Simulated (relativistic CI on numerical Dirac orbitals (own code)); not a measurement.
**Level scheme of Nd X**

These numbers are calculated, not measured: Dirac-Coulomb-Breit CI, orbitals from a KLI potential per configuration, model QED, unscaled Slater integrals (own radial code, finite nucleus).

Configurations in the expansion (outside the closed core [Kr] 4d10): 4f²5s²5p, 4f5s²5p², 4f³5s², 4f²5s5p², 4f5s5p³, 4f²5s²5d, 4f⁴5s, 5s²5p²5d, 4f³5s5p, 4f5s²5p5d, 4f²5s5p5d, 4f³5p², 4f²5s²5f, 5s²5p²6s, 4f5s²5p6s, 4f²5s²5g, 4f²5s²6s, 4f²5s5p5f, 4f²5p²5d, 4f5s²5p6p, 4f²5s²6p, 5s²5p²5g, 5s²5p³, 5s5p⁴, 4f²5p³, 4f5p⁴, 4f5p³5d, 4f⁴5p, 4f⁵, 4f⁴5d, 5s²5p5d², 5s5p²5d², 5s²5d³, 4f5s5p²5d, 5s5p³5d, 4f³5s5d, 5s²5p²6p, 5s5p³6p, 4f5s²5d², 5s²5p²5f, 5s5p³5f, 4f5s²5d6s, 5s²5d²6s. Double excitations out of closed p, d and f shells are left out; levels of such configurations are missing from the list, as are those of other unlisted configurations, and high levels can miss mixing partners. Some configurations lack a partner that the ground configuration has and come out too high, among them 4f5s²5p6s, 4f5s²5p6p.

```
No.  Configuration  Term     J  E (cm⁻¹)   %  Next component (%)
  1      4f5p²(3P)   ⁴G°   5/2       0.0  42              24 ²F°
  2      4f5p²(3P)   ⁴D°   7/2    6229.8  26              21 ⁴G°
  3      4f²(3H)5p   ⁴I°   9/2   20329.2  56              32 ²H°
  4      4f²(3H)5p   ⁴H°   7/2   21851.8  30     26 4f5s²5p² ²G°
  5      4f5p²(3P)   ⁴G°   5/2   25916.3  35              35 ²D°
  6      4f²(3H)5p   ⁴H°   9/2   26136.5  38              20 ⁴G°
  7      4f²(3H)5p   ⁴I°  11/2   26357.3  52              23 ⁴H°
  8      4f²(3F)5p   ²D°   3/2   27230.1  27     24 4f5s²5p² ²D°
  9      4f5p²(3P)   ⁴G°   7/2   29153.2  31     15 4f²5s²5p ²G°
 10      4f²(3F)5p   ⁴G°   5/2   29661.1  64              14 ²F°
 11      4f²(3H)5p   ⁴G°  11/2   30245.4  42              31 ²H°
 12      4f²(3F)5p   ²D°   5/2   31523.3  24              21 ⁴D°
 13      4f5p²(3P)   ⁴D°   7/2   31552.6  33     15 4f²5s²5p ²G°
 14      4f5p²(3P)   ⁴G°   9/2   31816.2  21     21 4f²5s²5p ²G°
 15      4f²(3H)5p   ⁴H°  13/2   32098.2  43              32 ⁴I°
 16      4f5p²(3P)   ⁴F°   3/2   33172.9  26              19 ²D°
 17      4f²(3F)5p   ⁴G°   7/2   33689.3  46     15 4f5s²5p² ²G°
 18      4f5p²(3P)   ⁴G°   9/2   34820.6  54              19 ⁴F°
 19      4f²(3F)5p   ⁴D°   7/2   35013.8  26              19 ²F°
 20         5s²5p³   ⁴S°   3/2   36832.1  29     17 4f5s²5p² ⁴F°
 21      4f5p²(3P)   ⁴D°   5/2   37505.9  40              16 ²D°
 22      4f5p²(1D)   ²G°   9/2   38627.6  24     22 4f²5s²5p ⁴G°
 23      4f²(1G)5p   ²F°   7/2   39169.3  30              30 ⁴D°
 24      4f5p²(1D)   ²F°   5/2   40361.4  36              34 ⁴F°
 25      4f5p²(3P)   ⁴D°   1/2   42321.9  72              22 ²P°
 26      4f²(1G)5p   ²H°   9/2   42729.0  39              14 ²G°
 27      4f5p²(3P)   ⁴G°  11/2   42953.8  57              28 ²H°
 28      4f5p²(3P)   ⁴D°   3/2   43044.6  35              18 ²D°
 29      4f5p²(3P)   ⁴F°   7/2   45212.9  30              27 ²G°
 30      4f5p²(3P)   ²D°   3/2   47036.3  33              20 ⁴F°
 31      4f5p²(3P)   ²F°   7/2   48821.0  43              20 ²G°
 32      4f5p²(3P)   ²G°   9/2   49261.4  52              28 ²H°
 33      4f²(1D)5p   ²F°   5/2   49695.0  56              15 ⁴D°
 34      4f²(3P)5p   ⁴D°   3/2   52065.5  37              23 ²P°
 35      4f²(3P)5p   ⁴D°   1/2   52564.6  90               4 ²P°
 36      4f5p²(3P)   ²F°   5/2   53761.9  38              20 ²D°
 37      4f²(3P)5p   ²S°   1/2   53796.0  65              28 ⁴P°
 38      4f²(3P)5p   ⁴D°   3/2   54655.9  37              27 ²P°
 39      4f²(3P)5p   ²D°   5/2   55294.2  32              25 ⁴D°
 40      4f²(1I)5p   ²I°  11/2   55619.7  61              27 ²H°
 41      4f²(1I)5p   ²I°  13/2   56213.5  53              41 ²K°
 42      4f²(3H)5p   ⁴H°   9/2   59732.7  29              27 ²H°
 43      4f²(3H)5p   ²G°   7/2   59916.8  39              26 ⁴H°
 44      4f²(3H)5p   ⁴H°  11/2   60046.8  44              34 ⁴I°
 45      4f²(3P)5p   ⁴S°   3/2   60944.1  49              17 ⁴P°
 46      4f²(3H)5p   ²H°   9/2   62195.8  31              30 ⁴G°
 47      4f²(3H)5p   ⁴I°  13/2   62414.8  55              42 ⁴H°
 48      4f²(3F)5p   ⁴G°  11/2   63690.8  50              33 ²H°
 49      4f²(3H)5p   ⁴I°  15/2   66339.1  97        1 4f²5p³ ⁴I°
 50      4f²(3H)5p   ⁴G°   5/2   68337.6  48              16 ⁴F°
 51      4f²(3F)5p   ⁴F°   3/2   68921.2  54              25 ²D°
 52      4f²(3H)5p   ⁴G°   7/2   69808.5  40              19 ²F°
 53      4f²(3F)5p   ⁴F°   5/2   70512.2  27     16 4f5s²5p² ⁴F°
 54      4f²(3F)5p   ⁴F°   7/2   71783.6  32              21 ⁴D°
 55      4f²(3H)5p   ⁴G°   5/2   71821.3  50              15 ⁴F°
 56      4f5p²(3P)   ⁴F°   9/2   71946.6  30     27 4f²5s²5p ⁴F°
 57      4f²(1G)5p   ²G°   9/2   73248.9  35              26 ⁴G°
 58      4f²(3H)5p   ⁴G°   7/2   73564.4  31              15 ⁴F°
 59      4f²(3H)5p   ²I°  11/2   73781.1  41              37 ²H°
 60      4f²(3F)5p   ⁴D°   3/2   73906.4  36     29 4f5s²5p² ²D°
 61      4f²(1D)5p   ²P°   1/2   73997.4  63              23 ⁴D°
 62      4f²(3F)5p   ⁴G°  11/2   74529.0  74               7 ²I°
 63         5s²5p³   ²D°   5/2   74802.2  32     31 4f5s²5p² ²F°
 64      4f²(3F)5p   ⁴G°   9/2   74870.1  47              26 ⁴F°
 65         4f³5s²   ⁴I°   9/2   75485.9  93        2 4f³5p² ⁴I°
 66      4f²(3F)5p   ⁴D°   1/2   75747.7  63              22 ²P°
 67      4f²(3H)5p   ²I°  13/2   76002.3  73              11 ⁴H°
 68      4f²(3F)5p   ²G°   7/2   76882.0  49              18 ⁴G°
 69         4f³5s²   ⁴I°  11/2   77316.1  95        2 4f³5p² ⁴I°
 70         5s²5p³   ²D°   3/2   77433.5  37     14 4f²5s²5p ⁴D°
```

Energies count from the lowest computed level; ° marks odd parity. Percentages are summed over parent terms; the parents shown are those of the largest component, closed shells are left out there.

The mean weight of the leading LS term, summed over parents, in these 70 levels is 45 %, and that of the leading jj configuration (from the same eigenvectors) 57 %, so jj coupling describes them better and the LS labels are nominal.

At this charge transitions that keep the count of f electrons are usually good to a few per cent. Terms inside the open d or f shell come out 10 to 20 % too wide with unscaled integrals. Levels and lines within the n = 5 or 6 shells can be off by up to 10 % or somewhat more, and those that change n by about 2 %, since core polarisation is missing. Levels that differ in their count of f electrons can be misplaced by several ten thousand cm⁻¹, since the correlation energy of f electrons is missing or only estimated; rates across such gaps can be off by orders of magnitude. The computed lowest level isn't the tabulated ground level, which NIST ASD gives as 4f2 5s2 5p °; for such ions that label comes from theory and may be the wrong one.

LS names give the leading component of a level, which can be under half, so a name can repeat, a term be missing and a line seem to break the LS rules.

The calculation behind this took 13 s on one thread of Arm Neoverse V2. The host was shared, so the time is rough.
